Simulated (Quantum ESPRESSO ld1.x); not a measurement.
ld1.x (Quantum ESPRESSO 7.5) input

```
 &input
    atom='No',
    iswitch=1,
    rel=2,
    dft='SLA-VWN',
    config='[Rn] 5f13 7s0 6d0 7p0 6f0',
    rel_dist='average',
    lsmall=.true.,
    prefix='ld1',
    max_out_wfc=37,
    file_charge='ld1.rho',
 /
```

Command: `OMP_NUM_THREADS=1 ld1.x < ld1.in > ld1.out`

Output (excerpt):

```
     Program LD1 v.7.5 starts

     --------------------------- All-electron run ----------------------------

     dirac relativistic calculation

     atomic number is102.00
     dft =SLA-VWN   lsd =0 sic =0 latt =0  beta=0.20 tr2=1.0E-14
     Exchange-correlation= SLA-VWN
                           (   1   2   0   0   0   0   0)
     mesh =2155 r(mesh) = 100.18587 a.u. xmin = -8.00 dx = 0.00800
     1 Ry =  13.60569312 eV, c = 137.03599908

     n l j   nl                  e(Ry)          e(Ha)          e(eV)
     Spin orbit split results
     1 0 0.5 1S 1( 2.00)    -11019.1107     -5509.5554   -149922.6388
     2 0 0.5 2S 1( 2.00)     -2145.3371     -1072.6686    -29188.7989
     2 1 0.5 2P 1( 2.00)     -2074.2569     -1037.1285    -28221.7034
     2 1 1.5 2P 1( 4.00)     -1597.0338      -798.5169    -21728.7521
     3 0 0.5 3S 1( 2.00)      -560.0171      -280.0086     -7619.4209
     3 1 0.5 3P 1( 2.00)      -527.9591      -263.9795     -7183.2489
     3 1 1.5 3P 1( 4.00)      -415.0426      -207.5213     -5646.9425
     4 0 0.5 4S 1( 2.00)      -152.2684       -76.1342     -2071.7168
     4 1 0.5 4P 1( 2.00)      -137.4626       -68.7313     -1870.2743
     4 1 1.5 4P 1( 4.00)      -106.5166       -53.2583     -1449.2315
     3 2 1.5 3D 1( 4.00)      -366.8870      -183.4435     -4991.7521
     3 2 2.5 3D 1( 6.00)      -345.5821      -172.7911     -4701.8844
     5 0 0.5 5S 1( 2.00)       -36.9961       -18.4980      -503.3570
     5 1 0.5 5P 1( 2.00)       -30.8270       -15.4135      -419.4222
     5 1 1.5 5P 1( 4.00)       -22.6175       -11.3088      -307.7270
     4 2 1.5 4D 1( 4.00)       -83.8209       -41.9105     -1140.4421
     4 2 2.5 4D 1( 6.00)       -78.4076       -39.2038     -1066.7904
     6 0 0.5 6S 1( 2.00)        -6.9286        -3.4643       -94.2690
     5 2 1.5 5D 1( 4.00)       -13.7694        -6.8847      -187.3416
     5 2 2.5 5D 1( 6.00)       -12.5665        -6.2832      -170.9759
     4 3 2.5 4F 1( 6.00)       -48.4693       -24.2347      -659.4586
     4 3 3.5 4F 1( 8.00)       -46.9473       -23.4736      -638.7500
     6 1 0.5 6P 1( 2.00)        -5.0569        -2.5284       -68.8023
     6 1 1.5 6P 1( 4.00)        -3.7480        -1.8740       -50.9940
     5 3 2.5 5F 1( 5.57)        -2.7914        -1.3957       -37.9785
     5 3 3.5 5F 1( 7.43)        -2.6097        -1.3048       -35.5065
     7 0 0.5 7S 1( 0.00)        -1.8613        -0.9307       -25.3244
     6 2 1.5 6D 1( 0.00)        -1.8116        -0.9058       -24.6477
     6 2 2.5 6D 1( 0.00)        -1.7206        -0.8603       -23.4100
     7 1 0.5 7P 1( 0.00)        -1.4332        -0.7166       -19.4999
     7 1 1.5 7P 1( 0.00)        -1.2181        -0.6090       -16.5727
     6 3 2.5 6F 1( 0.00)        -0.6523        -0.3262        -8.8755
     6 3 3.5 6F 1( 0.00)        -0.6477        -0.3238        -8.8118
     Averaged results
     1 0     1S 1( 2.00)    -11019.1107     -5509.5554   -149922.6388
     2 0     2S 1( 2.00)     -2145.3371     -1072.6686    -29188.7989
     2 1     2P 1( 6.00)     -1756.1082      -878.0541    -23893.0692
     3 0     3S 1( 2.00)      -560.0171      -280.0086     -7619.4209
     3 1     3P 1( 6.00)      -452.6814      -226.3407     -6159.0446
     4 0     4S 1( 2.00)      -152.2684       -76.1342     -2071.7168
     4 1     4P 1( 6.00)      -116.8319       -58.4160     -1589.5791
     3 2     3D 1(10.00)      -354.1041      -177.0520     -4817.8315
     5 0     5S 1( 2.00)       -36.9961       -18.4980      -503.3570
     5 1     5P 1( 6.00)       -25.3540       -12.6770      -344.9588
     4 2     4D 1(10.00)       -80.5730       -40.2865     -1096.2511
     6 0     6S 1( 2.00)        -6.9286        -3.4643       -94.2690
     5 2     5D 1(10.00)       -13.0476        -6.5238      -177.5222
     4 3     4F 1(14.00)       -47.5996       -23.7998      -647.6251
     6 1     6P 1( 6.00)        -4.1843        -2.0921       -56.9301
     5 3     5F 1(13.00)        -2.6875        -1.3438       -36.5660
     7 0     7S 1( 0.00)        -1.8613        -0.9307       -25.3244
     6 2     6D 1( 0.00)        -1.7570        -0.8785       -23.9051
     7 1     7P 1( 0.00)        -1.2898        -0.6449       -17.5484
     6 3     6F 1( 0.00)        -0.6497        -0.3248        -8.8391

     final scf error:  1.0E-14 reached in  31 iterations

     Etot =  -73584.750632 Ry,  -36792.375316 Ha,-1001171.535636 eV

     Ekin =   96978.586443 Ry,   48489.293222 Ha, 1319460.886650 eV
     Encl = -196238.223416 Ry,  -98119.111708 Ha,-2669957.046800 eV
     Eh   =   26805.151827 Ry,   13402.575914 Ha,  364702.669878 eV
     Exc  =   -1130.265487 Ry,    -565.132743 Ha,  -15378.045363 eV

     normalization and overlap integrals

     s(1S/1S) =  1.000000  <r> =   0.0116  <r2> =    0.0002  r(max) =   0.0066
     s(2S/2S) =  1.000000  <r> =   0.0477  <r2> =    0.0028  r(max) =   0.0407
     s(2P/2P) =  1.000000  <r> =   0.0380  <r2> =    0.0019  r(max) =   0.0291
     s(2P/2P) =  1.000000  <r> =   0.0497  <r2> =    0.0030  r(max) =   0.0388
     s(3S/3S) =  1.000000  <r> =   0.1252  <r2> =    0.0181  r(max) =   0.1171
     s(3P/3P) =  1.000000  <r> =   0.1169  <r2> =    0.0161  r(max) =   0.1072
     s(3P/3P) =  1.000000  <r> =   0.1378  <r2> =    0.0221  r(max) =   0.1278
     s(4S/4S) =  1.000000  <r> =   0.2697  <r2> =    0.0823  r(max) =   0.2585
     s(4P/4P) =  1.000000  <r> =   0.2666  <r2> =    0.0811  r(max) =   0.2544
     s(4P/4P) =  1.000000  <r> =   0.3063  <r2> =    0.1066  r(max) =   0.2914
     s(3D/3D) =  1.000000  <r> =   0.1180  <r2> =    0.0164  r(max) =   0.0974
     s(3D/3D) =  1.000000  <r> =   0.1240  <r2> =    0.0179  r(max) =   0.1022
     s(5S/5S) =  1.000000  <r> =   0.5449  <r2> =    0.3324  r(max) =   0.5226
     s(5P/5P) =  1.000000  <r> =   0.5603  <r2> =    0.3530  r(max) =   0.5353
     s(5P/5P) =  1.000000  <r> =   0.6434  <r2> =    0.4651  r(max) =   0.6084
     s(4D/4D) =  1.000000  <r> =   0.2993  <r2> =    0.1032  r(max) =   0.2778
     s(4D/4D) =  1.000000  <r> =   0.3105  <r2> =    0.1108  r(max) =   0.2891
     s(6S/6S) =  1.000000  <r> =   1.1934  <r2> =    1.5914  r(max) =   1.0909
     s(5D/5D) =  1.000000  <r> =   0.6995  <r2> =    0.5561  r(max) =   0.6434
     s(5D/5D) =  1.000000  <r> =   0.7276  <r2> =    0.6016  r(max) =   0.6643
     s(4F/4F) =  1.000000  <r> =   0.2922  <r2> =    0.0991  r(max) =   0.2405
     s(4F/4F) =  1.000000  <r> =   0.2975  <r2> =    0.1026  r(max) =   0.2444
     s(6P/6P) =  1.000000  <r> =   1.3193  <r2> =    1.9559  r(max) =   1.1818
     s(6P/6P) =  1.000000  <r> =   1.5792  <r2> =    2.8010  r(max) =   1.3980
     s(5F/5F) =  1.000000  <r> =   0.9943  <r2> =    1.1947  r(max) =   0.7734
     s(5F/5F) =  1.000000  <r> =   1.0264  <r2> =    1.2779  r(max) =   0.7922
     s(7S/7S) =  1.000000  <r> =   2.8192  <r2> =    8.8224  r(max) =   2.5884
     s(6D/6D) =  1.000000  <r> =   2.1935  <r2> =    5.4798  r(max) =   1.8350
     s(6D/6D) =  1.000000  <r> =   2.2963  <r2> =    5.9953  r(max) =   1.9407
     s(7P/7P) =  1.000000  <r> =   3.2526  <r2> =   11.7796  r(max) =   2.9654
     s(7P/7P) =  1.000000  <r> =   3.7377  <r2> =   15.5628  r(max) =   3.4523
     s(6F/6F) =  1.000000  <r> =   4.8330  <r2> =   26.4584  r(max) =   4.1497
     s(6F/6F) =  1.000000  <r> =   4.8885  <r2> =   27.0529  r(max) =   4.2166

     ------------------------ End of All-electron run ------------------------
```

Run on one thread of a shared host, so times are rough (Intel(R) Xeon(R) Processor @ 2.60GHz): 1.1 s of CPU time, 1.7 s wall, 31 iterations on 2155 mesh points.
